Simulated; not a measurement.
Reactions of `C=[CH][Ge]([Cl])([Cl])[Cl]`.

Isolated molecules relaxed with PBE0-D4/def2-TZVP; ΔE leaves out vibrations. CBS: MP2 limit from def2 TZ/QZ plus the TZ coupled-cluster correction, frozen cores. This one scheme is used for every species, atoms too. For atomizations the MP2-based limit and the directly extrapolated one differ by several kJ/mol either way, and by 10 to 25 for some Ge, Se and Sn compounds, so smaller differences from it don't rank the levels. Functionals use def2-TZVPP. No spin–orbit coupling; open shells (•) take unrestricted orbitals. Spin–orbit coupling would lower the free atoms: a little for C, Cl; clearly for Ge. For Ga, Ge outer-core shells are correlated without core-valence functions, so the limit isn't a true one: a few kJ/mol of doubt a bond, and 10 to 20 or more in all where bonds break to atoms. Scalar relativity is left out up to krypton. One conformer a species, not always the lowest. Close contacts that the SMILES don't draw, and that count in the energies: Al···F 2.25 Å in `FC(F)(F)C[O][AlH2]`.

| reaction | r2SCAN-D4 (kJ/mol) | ωB97X-V (kJ/mol) | CCSD/CBS(def2) (kJ/mol) | CCSD(T)/CBS(def2) (kJ/mol) |
| --- | --- | --- | --- | --- |
| `C=[CH][Ge]([Cl])([Cl])[Cl]` + `C#[C][GaH2]` → `C#[C][Ge]([Cl])([Cl])[Cl]` + `C=[CH][GaH2]` | 41 | 40 | 40 | 40 |
| `C=[CH][Ge]([Cl])([Cl])[Cl]` + H₂O → `[OH][Ge]([Cl])([Cl])[Cl]` + `C=C` | -33 | -32 | -25 | -23 |
| `C=[CH][Ge]([Cl])([Cl])[Cl]` → 2 C• + 3 Cl• + Ge• + 3 H• | 3281 | 3265 | 3188 | 3256 |
| `C=[CH][Ge]([Cl])([Cl])[Cl]` + H–F → `[F][Ge]([Cl])([Cl])[Cl]` + `C=C` | -56 | -55 | -44 | -40 |
| `C=[CH][Ge]([Cl])([Cl])[Cl]` + `FC(F)(F)C[O][AlH2]` → `F[C](F)(F)[Ge]([Cl])([Cl])[Cl]` + `C=CC[O][AlH2]` | 68 | 71 | 76 | 76 |
| `C=[CH][Ge]([Cl])([Cl])[Cl]` + `C[O][Al]([OH])[OH]` → `C[O][Ge]([Cl])([Cl])[Cl]` + `C=[CH][Al]([OH])[OH]` | 86 | 85 | 92 | 89 |
| `C=[CH][Ge]([Cl])([Cl])[Cl]` + H₂ → `[Cl][GeH]([Cl])[Cl]` + `C=C` | -12 | -16 | -17 | -11 |
| `C=[CH][Ge]([Cl])([Cl])[Cl]` + `F[SiH]1CC1` → `C=[CH][GeH]([Cl])[Cl]` + `F[Si@H]1C[C@@H]1Cl` | 146 | 141 | 142 | 141 |
| `C=[CH][Ge]([Cl])([Cl])[Cl]` + H₂ → `C=[CH][GeH]([Cl])[Cl]` + HCl | 60 | 54 | 48 | 53 |
| `C=[CH][Ge]([Cl])([Cl])[Cl]` + `[NH2][GaH][SiH3]` → `C=[CH][Ga]([NH2])[SiH3]` + `[Cl][GeH]([Cl])[Cl]` | 10 | 10 | 6 | 7 |

Largest T1 diagnostic: 0.015, for `[NH2][GaH][SiH3]`.

Wall-clock times of runs on species here (2 to 13 atoms): PBE0-D4/def2-TZVPP single point (23 runs), 0.05 to 13 s each on 2 to 4 threads, plus one NVIDIA H100 GPU for 2 of the runs; wB97X-V/def2-TZVPP single point (23 runs), 0.15 to 22 s each on 2 to 4 threads, plus one NVIDIA H100 GPU for 2 of the runs; PBE0-D4/def2-TZVP relaxation (23 runs), 0.15 to 62 s each on 2 to 4 threads, plus one NVIDIA H100 GPU for 3 of the runs; PBE0-D4/def2-TZVP vibrational analysis (19 runs), 0.15 s to 5.7 min each on 2 to 4 threads, plus one NVIDIA H100 GPU for 2 of the runs. They ran on various AMD EPYC, Arm Neoverse and Intel Xeon processors (where recorded). Some hosts and some GPUs were shared, and the program was a development build.
